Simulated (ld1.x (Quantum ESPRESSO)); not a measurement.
# plutonium PAW: all-electron and pseudo phase curves

- Element: plutonium (Pu)
- Generator: ld1.x (Quantum ESPRESSO) 7.5
- Type: PAW
- Functional: PBEsol
- Relativity: scalar-relativistic
- Frozen core: [Xe] 4f14 5d10
- Valence charge: 16
- Reference configuration: 5f6 6s2 6p6 6d0.5 7s1.5 7p0
- Partial waves: 6s (bound): rcut 1.80, rcutus 2.10 bohr; 7s (bound): rcut 1.80, rcutus 2.10 bohr; 6p (bound): rcut 3.35, rcutus 3.75 bohr; 7p (bound, empty): rcut 3.35, rcutus 3.75 bohr; 6d (bound): rcut 2.90, rcutus 3.75 bohr; 6d channel at 0.9 Ry: rcut 2.90, rcutus 3.75 bohr; 5f (bound): rcut 1.45, rcutus 1.85 bohr; 5f channel at 0.55 Ry: rcut 1.45, rcutus 1.85 bohr
- Local potential: all-electron potential smoothed inside 3.05 bohr (lloc = -1)
- Core correction: Bessel-smoothed model core inside 1.10 bohr
- Augmentation charge: BESSEL, radius 1.35 bohr

The phase is arctan(r·u′/u) with u = r·R(r), unwrapped; energies in Ry, scanned from -6 to 5 Ry. A pole is an energy at which the radial function vanishes at the test radius. The pseudo phase is shifted by a multiple of π to meet the all-electron one at the reference energy, and phase errors are pseudo minus all-electron; the curves can meet again beyond the range given. Levels narrower than the energy grid can be missing from the lists of poles.

```json
{"channel": "s", "radius (bohr)": "4.06", "reference energy (Ry)": "-0.28", "poles, all-electron": "0.50, 4.32", "poles, pseudo": "0.49, 3.95", "unbroken range about the reference energy with phases within 0.05 rad": "below 1.8", "phase error 1 Ry above the reference energy (rad)": "-0.001"}
{"channel": "p", "radius (bohr)": "4.06", "reference energy (Ry)": "-0.07", "poles, all-electron": "-1.60, 1.46", "poles, pseudo": "-1.60, 0.62", "unbroken range about the reference energy with phases within 0.05 rad": "-0.1 to 0.0", "phase error 1 Ry above the reference energy (rad)": "-0.234"}
{"channel": "d", "radius (bohr)": "4.06", "reference energy (Ry)": "-0.09", "poles, all-electron": "0.24, 3.05", "poles, pseudo": "0.30, 0.83, 1.64", "unbroken range about the reference energy with phases within 0.05 rad": "below 0.5", "phase error 1 Ry above the reference energy (rad)": "-3.143"}
{"channel": "f", "radius (bohr)": "4.06", "reference energy (Ry)": "-0.13", "poles, all-electron": "-0.10, 2.07", "poles, pseudo": "-0.10, 2.07", "unbroken range about the reference energy with phases within 0.05 rad": "below 3.3", "phase error 1 Ry above the reference energy (rad)": "+0.000"}
```

The ghost test of this file was not conclusive. Its overlap operator is not positive definite in a basis up to 400 Ry (lowest eigenvalue p -18.46, d -72.40), so the file is unfit for use: the generalised eigenproblem breaks down once the basis is large enough, and its test numbers describe a broken file.

Phases in the p channel:

```
E (Ry)  all-electron  pseudo
 -6.00         1.467   1.469
 -5.74         1.465   1.466
 -5.48         1.462   1.464
 -5.22         1.459   1.461
 -4.96         1.456   1.458
 -4.70         1.452   1.455
 -4.44         1.449   1.452
 -4.18         1.445   1.448
 -3.92         1.440   1.444
 -3.66         1.435   1.439
 -3.40         1.429   1.434
 -3.14         1.422   1.429
 -2.88         1.414   1.422
 -2.62         1.405   1.414
 -2.36         1.392   1.403
 -2.10         1.374   1.389
 -1.84         1.336   1.356
 -1.58        -1.654  -1.643
 -1.32        -1.775  -1.752
 -1.06        -1.817  -1.783
 -0.80        -1.865  -1.818
 -0.54        -1.939  -1.869
 -0.28        -2.079  -1.961
 -0.02        -2.437  -2.466
  0.24        -3.477  -4.217
  0.50        -4.249  -4.646
  0.76        -4.499  -4.767
  1.02        -4.611  -4.834
  1.28        -4.678  -4.889
  1.54        -4.726  -4.944
  1.80        -4.768  -5.010
  2.06        -4.809  -5.103
  2.32        -4.857  -5.250
  2.58        -4.925  -5.523
  2.84        -5.043  -6.061
  3.10        -5.337  -6.759
  3.36        -6.389  -7.194
  3.62        -7.316  -7.410
  3.88        -7.571  -7.530
  4.14        -7.676  -7.605
  4.40        -7.734  -7.655
  4.66        -7.771  -7.692
  4.92        -7.799  -7.720
```

The calculation behind this took 3.5 s of wall time on one thread (processor not recorded).
